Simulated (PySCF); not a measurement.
Telling isomers of C10H9FO apart by NMR

Computed data (PySCF 2.14): geometry from GFN2-xTB, NMR shieldings at PBE0/pcSseg-1/GIAO. Fast rotation and ring inversion assumed for equivalent nuclei, in vacuum, no relativistic terms, one conformer.

δ = σ(ref) − σ, references computed at the same level: 1H (σref 31.72), 13C (σref 186.93) vs TMS. Splittings of carbon signals by F and P are missing where no couplings were computed. Where no couplings were computed, multiplicities follow the n + 1 count of equivalent neighbours, and m marks all less simple cases (inequivalent or close neighbours, rings, F or P nearby). Shifts are as computed. Against solution values, carbons near 30 ppm lie about +3 ppm off and those near 130 ppm about +5 ppm. Of 1211 compounds with measured shifts, 218 miss one by over three times the rms of a fit or turn the order of signals round; such compounds aren't used in these exercises.

(1) Tabulate the signals of `O=C(F)[C@@H]1C[C@@H]1c1ccccc1`, `C=C(/C=C/C=C\F)c1ccco1`, `C=Cc1c(C)cccc1C(=O)F`, `C/C=C(\C(=O)F)c1ccccc1` and their relative energies.

(2) What is the quickest way to tell C=C(/C=C/C=C\F)c1ccco1 from C/C=C(\C(=O)F)c1ccccc1?

(3) What is the quickest way to tell C=Cc1c(C)cccc1C(=O)F from C/C=C(\C(=O)F)c1ccccc1?

(4) What is the quickest way to tell C=C(/C=C/C=C\F)c1ccco1 from C=Cc1c(C)cccc1C(=O)F?

Answers

(1) 
```json
{"SMILES": "O=C(F)[C@@H]1C[C@@H]1c1ccccc1", "carbon types": "2×C 7×CH 1×CH2", "δC": "170.1, 137.1, 135.2, 133.4, 133.3, 34.0, 23.3, 17.3", "δH": "7.65 (m, 2H), 7.63 (m, 2H), 7.58 (m, 1H), 2.90 (m, 1H), 2.09 (m, 1H), 1.79 (m, 1H), 1.61 (m, 1H)", "E rel. (kcal/mol)": "3.7"}
{"SMILES": "C=C(/C=C/C=C\\F)c1ccco1", "carbon types": "2×C 7×CH 1×CH2", "δC": "159.9, 158.2, 146.9, 144.2, 138.6, 130.7, 122.5, 119.5, 118.3, 117.4", "δH": "7.54 (m, 1H), 7.43 (m, 1H), 6.87 (m, 1H), 6.82 (m, 1H), 6.75 (m, 1H), 6.54 (d, 1H), 5.95 (br s, 1H), 5.69 (m, 1H), 5.51 (br s, 1H)", "E rel. (kcal/mol)": "52.2"}
{"SMILES": "C=Cc1c(C)cccc1C(=O)F", "carbon types": "4×C 4×CH 1×CH2 1×CH3", "δC": "166.7, 152.1, 143.2, 143.1, 140.5, 137.0, 132.5, 130.7, 128.7, 23.2", "δH": "8.24 (m, 1H), 7.69 (m, 1H), 7.59 (m, 1H), 7.25 (m, 1H), 5.82 (m, 1H), 5.56 (m, 1H), 2.45 (s, 3H)", "E rel. (kcal/mol)": "3.9"}
{"SMILES": "C/C=C(\\C(=O)F)c1ccccc1", "carbon types": "3×C 6×CH 1×CH3", "δC": "165.8, 164.6, 144.2, 138.4, 134.8, 133.8, 133.6, 21.0", "δH": "7.67 (m, 2H), 7.65 (m, 1H), 7.53 (m, 2H), 7.23 (m, 1H), 2.60 (d, 3H)", "E rel. (kcal/mol)": "0.0"}
```

Energies are electronic energies at PBE0/pcSseg-1 on these geometries, without zero-point or thermal terms, each for the one conformer computed, which needn't be the lowest.

(2) Count the carbon signals: 10 against 8. The first has a terminal =CH2 carbon at 122.5 ppm, the second an allylic methyl carbon (CH3) at 21.0 ppm. Their most deshielded carbons lie at 159.9 and 165.8 ppm.

(3) Count the carbon signals: 10 against 8. The first has a terminal =CH2 carbon at 130.7 ppm, the second a β carbon of a C=C–C=O unit (CH) at 164.6 ppm. Their most deshielded carbons lie at 166.7 and 165.8 ppm. In the proton spectra the most deshielded non-exchanging signals are 8.24 (m, 1H) and 7.67 (m, 2H).

(4) Both give the same number of carbon signals, but DEPT or the intensities differ. The first has an alkene CH at 159.9 ppm, the second a methyl carbon on an aromatic ring (CH3) at 23.2 ppm. Their most deshielded carbons lie at 159.9 and 166.7 ppm. In the proton spectra the most deshielded non-exchanging signals are 7.54 (m, 1H) and 8.24 (m, 1H).

Cost: 4 timed runs behind this (PBE0/pcSseg-1 NMR shielding; inputs of 21 atoms) took 55 to 74 s of wall time each, on one thread of Arm Neoverse V1 or Arm Neoverse V2 (where recorded). Some hosts were shared with other jobs.
